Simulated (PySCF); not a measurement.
Job file and geometry (Å, from GFN2-xTB) of a spin–spin coupling run on SMILES CCCBN, C3H10BN, PySCF 2.14.0, density-fitted response routines, B3LYP/pcJ-1 indirect spin-spin coupling, non-relativistic, gas phase; density fitting, a coarse starting grid and PySCF grid level 2 are the driver's defaults:

```
$ OMP_NUM_THREADS=1 python probes_run.py task.json out

{"job": {"kind": "j", "xc": "B3LYP", "basis": "pcJ-1"}, "charge": 0, "multiplicity": 1}
C     -2.151528     0.388842     0.031397
C     -0.687535     0.371339     0.459541
C      0.164729    -0.520749    -0.444496
B      1.713801    -0.616543    -0.097321
N      2.260431     0.074353     0.965023
H     -2.244569     0.760830    -0.987180
H     -2.740794     1.030233     0.684639
H     -2.572787    -0.614147     0.066206
H     -0.622433     0.014111     1.490687
H     -0.300460     1.393372     0.432366
H     -0.262414    -1.528127    -0.438443
H      0.055594    -0.170453    -1.475329
H      2.424631    -1.285118    -0.751291
H      1.724710     0.669201     1.575127
H      3.234210     0.040846     1.215333
```

Problem. Write the output of this run.

Solution. 
```
coarse grid: 11608 points
cycle   1  E = -199.9013417497  dE =  2.296e-01  |g| = 5.635e-01  |ddm| = 2.789e+00
cycle   2  E = -199.8617922746  dE =  3.955e-02  |g| = 7.063e-01  |ddm| = 1.012e+00
cycle   3  E = -199.9816728468  dE = -1.199e-01  |g| = 6.476e-02  |ddm| = 5.729e-01
cycle   4  E = -199.9823433869  dE = -6.705e-04  |g| = 3.886e-02  |ddm| = 7.079e-02
cycle   5  E = -199.9826737402  dE = -3.304e-04  |g| = 8.130e-03  |ddm| = 2.686e-02
cycle   6  E = -199.9826879532  dE = -1.421e-05  |g| = 1.871e-03  |ddm| = 7.258e-03
cycle   7  E = -199.9826887795  dE = -8.262e-07  |g| = 3.648e-04  |ddm| = 1.527e-03
final grid: 109544 points
cycle   8  E = -200.0194215997  dE = -1.038e-04  |g| = 7.874e-03  |ddm| = 2.906e-02
cycle   9  E = -200.0194109130  dE =  1.069e-05  |g| = 1.051e-02  |ddm| = 1.242e-02
cycle  10  E = -200.0194357598  dE = -2.485e-05  |g| = 8.325e-04  |ddm| = 6.859e-03
cycle  11  E = -200.0194358398  dE = -8.001e-08  |g| = 5.928e-04  |ddm| = 9.206e-04
cycle  12  E = -200.0194359176  dE = -7.778e-08  |g| = 5.920e-05  |ddm| = 3.909e-04
cycle  13  E = -200.0194359184  dE = -7.685e-10  |g| = 1.792e-05  |ddm| = 6.318e-05
converged SCF energy = -200.0194359184

Indirect spin-spin couplings (Hz)
  i      j    bonds     total        FC       PSO       DSO        SD
  0 C    1 C    1     34.391    34.455    -0.231     0.167         -
  0 C    2 C    2     -1.269    -0.981    -0.284    -0.004         -
  0 C    3 B    3      6.253     6.165     0.115    -0.072     0.045
  0 C    5 H    1    131.898   130.075     1.219     0.604         -
  0 C    6 H    1    129.008   127.143     1.291     0.574         -
  0 C    7 H    1    132.061   130.240     1.218     0.603         -
  0 C    8 H    2     -3.252    -3.231     0.185    -0.206         -
  0 C    9 H    2     -3.319    -3.297     0.181    -0.203         -
  0 C   10 H    3      3.621     3.638    -0.029     0.012         -
  0 C   11 H    3      3.608     3.625    -0.030     0.013         -
  0 C   12 H    4      0.273     0.263     0.241    -0.231         -
  1 C    2 C    1     32.070    32.263    -0.387     0.195         -
  1 C    3 B    2     -1.756    -1.680    -0.048     0.008    -0.036
  1 C    4 N    3     -2.081    -2.085     0.022    -0.009    -0.009
  1 C    5 H    2     -3.947    -3.990     0.239    -0.195         -
  1 C    6 H    2     -2.945    -2.947     0.220    -0.218         -
  1 C    7 H    2     -3.898    -3.942     0.243    -0.198         -
  1 C    8 H    1    129.770   127.903     1.008     0.859         -
  1 C    9 H    1    129.589   127.719     1.010     0.859         -
  1 C   10 H    2     -3.954    -3.991     0.155    -0.118         -
  1 C   11 H    2     -4.000    -4.037     0.153    -0.116         -
  1 C   12 H    3      4.743     4.771     0.278    -0.306         -
  1 C   14 H    4      0.329     0.327     0.371    -0.370         -
  2 C    3 B    1     53.933    54.764    -1.543     0.233     0.478
  2 C    4 N    2     -0.950    -1.149     0.197     0.002    -0.000
  2 C    5 H    3      2.610     2.632    -0.021    -0.001         -
  2 C    6 H    3     10.287    10.352     0.373    -0.439         -
  2 C    7 H    3      2.586     2.609    -0.019    -0.003         -
  2 C    8 H    2     -2.500    -2.545     0.177    -0.132         -
  2 C    9 H    2     -2.532    -2.578     0.177    -0.131         -
  2 C   10 H    1    121.818   119.533     1.480     0.805         -
  2 C   11 H    1    121.611   119.322     1.483     0.806         -
  2 C   12 H    2      9.697     9.902    -0.092    -0.113         -
  2 C   13 H    3      4.041     4.155    -0.100    -0.015         -
  2 C   14 H    3      8.153     8.275     0.395    -0.516         -
  3 B    4 N    1    -29.989   -32.757     3.246    -0.072    -0.406
  3 B    6 H    4      1.519     1.522     0.330    -0.340     0.007
  3 B    8 H    3      1.605     1.749    -0.114    -0.003    -0.027
  3 B    9 H    3      1.601     1.746    -0.114    -0.004    -0.027
  3 B   10 H    2     -5.476    -5.490    -0.022    -0.104     0.140
  3 B   11 H    2     -5.488    -5.506    -0.021    -0.102     0.141
  3 B   12 H    1    129.531   129.576    -1.229     0.847     0.337
  3 B   13 H    2     -0.578     0.852    -0.278    -0.993    -0.158
  3 B   14 H    2      0.670     2.031    -0.171    -1.057    -0.132
  4 N   10 H    3     -1.696    -1.753    -0.073     0.124     0.006
  4 N   11 H    3     -1.678    -1.735    -0.073     0.123     0.006
  4 N   12 H    2     -4.995    -5.522     0.432     0.111    -0.015
  4 N   13 H    1    -83.683   -80.396    -2.660    -0.248    -0.379
  4 N   14 H    1    -85.520   -82.195    -2.721    -0.221    -0.383
  5 H    6 H    2    -13.223   -13.311     2.861    -2.773         -
  5 H    7 H    2    -13.129   -13.226     2.783    -2.685         -
  5 H    8 H    3     14.863    14.976     2.775    -2.888         -
  5 H    9 H    3      4.227     4.334     0.402    -0.510         -
  5 H   10 H    4     -0.333    -0.221     0.403    -0.516         -
  5 H   11 H    4     -0.237    -0.265    -1.310     1.338         -
  6 H    7 H    2    -13.186   -13.274     2.864    -2.776         -
  6 H    8 H    3      3.479     3.597     0.384    -0.503         -
  6 H    9 H    3      3.509     3.628     0.374    -0.493         -
  6 H   10 H    4     -0.194    -0.099     1.456    -1.550         -
  6 H   11 H    4     -0.187    -0.092     1.453    -1.548         -
  6 H   12 H    5      0.545     0.589     1.003    -1.047         -
  7 H    8 H    3      4.196     4.304     0.419    -0.527         -
  7 H    9 H    3     14.862    14.975     2.775    -2.888         -
  7 H   10 H    4     -0.238    -0.264    -1.295     1.321         -
  7 H   11 H    4     -0.332    -0.220     0.406    -0.518         -
  8 H    9 H    2    -11.807   -11.983     2.301    -2.126         -
  8 H   10 H    3      3.593     3.680     0.323    -0.410         -
  8 H   11 H    3     14.022    14.114     2.714    -2.805         -
  8 H   12 H    4     -0.470    -0.378     1.057    -1.149         -
  9 H   10 H    3     14.067    14.159     2.713    -2.805         -
  9 H   11 H    3      3.632     3.719     0.310    -0.397         -
  9 H   12 H    4     -0.470    -0.378     1.058    -1.150         -
 10 H   11 H    2    -19.124   -19.369     2.222    -1.977         -
 10 H   12 H    3      1.373     1.421     0.353    -0.402         -
 10 H   13 H    4     -0.992    -0.854     1.144    -1.282         -
 10 H   14 H    4     -0.629    -0.494     1.670    -1.805         -
 11 H   12 H    3      1.342     1.391     0.356    -0.405         -
 11 H   13 H    4     -0.998    -0.860     1.135    -1.274         -
 11 H   14 H    4     -0.643    -0.508     1.667    -1.802         -
 12 H   13 H    3     15.053    15.420     2.913    -3.280         -
 12 H   14 H    3      6.881     7.265     0.403    -0.786         -
 13 H   14 H    2     -2.241    -2.939     6.121    -5.423         -
```

Size and cost of the density-fitted run: 235 basis functions, 52 s wall time on 1 thread of an AMD EPYC, shared host; peak memory 0.92 GiB.
